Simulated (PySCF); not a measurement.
H6BP, charge +1, doublet, geometry from GFN2-xTB (a state made from the parent by changing its charge; the spin is typed, not shown lowest); B3LYP/pcseg-1 in PySCF.

Here is a job for PySCF.
```python
from pyscf import gto, scf, dft

mol = gto.M(
    atom='''
B     0.452468    1.031752    0.709243
H     1.556634    1.120764    1.166773
H     0.547867    1.946340   -0.053854
H    -0.125136    0.998201    1.754775
P    -0.199921   -0.436466   -0.303201
H     0.470160   -0.696380   -1.479839
H    -1.504052   -0.327519   -0.731364
H    -0.208990   -1.653179    0.345310
''',
    basis='pcseg-1',
    charge=1,
    spin=1,
    verbose=4,
)

mf = dft.UKS(mol)
mf.xc = 'b3lyp'
mf.init_guess = 'sap'
mf.kernel()
```

Output, abridged:

```
PySCF version 2.14.0

[INPUT] verbose = 4
[INPUT] num. atoms = 8
[INPUT] num. electrons = 25
[INPUT] charge = 1
[INPUT] spin (= nelec alpha-beta = 2S) = 1
[INPUT] symmetry False subgroup None
[INPUT] Mole.unit = angstrom
[INPUT] Symbol           X                Y                Z      unit          X                Y                Z       unit  Magmom
[INPUT]  1 B      0.452468000000   1.031752000000   0.709243000000 AA    0.855040600130   1.949728708472   1.340275025765 Bohr   0.0
[INPUT]  2 H      1.556634000000   1.120764000000   1.166773000000 AA    2.941611936186   2.117937010272   2.204881419537 Bohr   0.0
[INPUT]  3 H      0.547867000000   1.946340000000  -0.053854000000 AA    1.035318582687   3.678049545286  -0.101769310712 Bohr   0.0
[INPUT]  4 H     -0.125136000000   0.998201000000   1.754775000000 AA   -0.236472768324   1.886326507267   3.316044160234 Bohr   0.0
[INPUT]  5 P     -0.199921000000  -0.436466000000  -0.303201000000 AA   -0.377795936549  -0.824801202684  -0.572966850694 Bohr   0.0
[INPUT]  6 H      0.470160000000  -0.696380000000  -1.479839000000 AA    0.888473634726  -1.315967478625  -2.796490418450 Bohr   0.0
[INPUT]  7 H     -1.504052000000  -0.327519000000  -0.731364000000 AA   -2.842246357104  -0.618921210591  -1.382077657366 Bohr   0.0
[INPUT]  8 H     -0.208990000000  -1.653179000000   0.345310000000 AA   -0.394933862773  -3.124055544882   0.652541328074 Bohr   0.0

nuclear repulsion = 59.8538015342896
number of shells = 18
number of NR pGTOs = 111
number of NR cGTOs = 62
basis = pcseg-1
ecp = {}

******** <class 'pyscf.dft.uks.UKS'> ********
method = UKS
initial guess = sap
damping factor = 0
level_shift factor = 0
DIIS = <class 'pyscf.scf.diis.CDIIS'>
diis_start_cycle = 1
diis_space = 8
diis_damp = 0
SCF conv_tol = 1e-09
SCF conv_tol_grad = None
SCF max_cycles = 50
direct_scf = True
direct_scf_tol = 1e-13
number electrons alpha = 13  beta = 12
XC library pyscf.dft.libxc version 7.1.2
    S. Lehtola, C. Steigemann, M. J. T. Oliveira, and M. A. L. Marques,  SoftwareX 7, 1–5 (2018)
XC functionals = b3lyp
    P. J. Stephens, F. J. Devlin, C. F. Chabalowski, and M. J. Frisch,  J. Phys. Chem. 98, 11623 (1994)
radial grids:
    Treutler-Ahlrichs [JCP 102, 346 (1995); DOI:10.1063/1.469408] (M4) radial grids

becke partition: Becke, JCP 88, 2547 (1988); DOI:10.1063/1.454033
pruning grids: <function nwchem_prune>
grids dens level: 3
symmetrized grids: False
atomic radii adjust function: <function treutler_atomic_radii_adjust>
small_rho_cutoff = 0
Set gradient conv threshold to 3.16228e-05
Initial guess from superposition of atomic potentials (doi:10.1021/acs.jctc.8b01089)
This is the Gaussian fit version as described in doi:10.1063/5.0004046.
Found SAP basis sapgrasplarge

WARN: SAP basis coefficients must be equal or closeto total electronic charge: -26.0 !≃ 25
Check fails with value 1.0

tot grids = 92080
init E= -368.295952252525

cycle= 1 E= -369.0848773893  delta_E= -0.789  |g|= 0.628  |ddm|= 1.88
cycle= 2 E= -368.595046979904  delta_E= 0.49  |g|= 0.933  |ddm|= 1.84
cycle= 3 E= -369.409872165259  delta_E= -0.815  |g|= 0.11  |ddm|= 1.19
cycle= 4 E= -369.418948401359  delta_E= -0.00908  |g|= 0.0533  |ddm|= 0.249
cycle= 5 E= -369.42098946821  delta_E= -0.00204  |g|= 0.00655  |ddm|= 0.0817
cycle= 6 E= -369.421033141789  delta_E= -4.37e-05  |g|= 0.00173  |ddm|= 0.0128
cycle= 7 E= -369.421036419503  delta_E= -3.28e-06  |g|= 0.000349  |ddm|= 0.00355
cycle= 8 E= -369.42103664688  delta_E= -2.27e-07  |g|= 0.00015  |ddm|= 0.00102
cycle= 9 E= -369.421036677003  delta_E= -3.01e-08  |g|= 5.06e-05  |ddm|= 0.000357
cycle= 10 E= -369.421036680907  delta_E= -3.9e-09  |g|= 1.63e-05  |ddm|= 0.000146
cycle= 11 E= -369.421036681373  delta_E= -4.66e-10  |g|= 6.29e-06  |ddm|= 4.45e-05
Extra cycle  E= -369.421036681423  delta_E= -5.02e-11  |g|= 2.62e-06  |ddm|= 1.61e-05
converged SCF energy = -369.421036681423  <S^2> = 0.75408557  2S+1 = 2.0040814
```
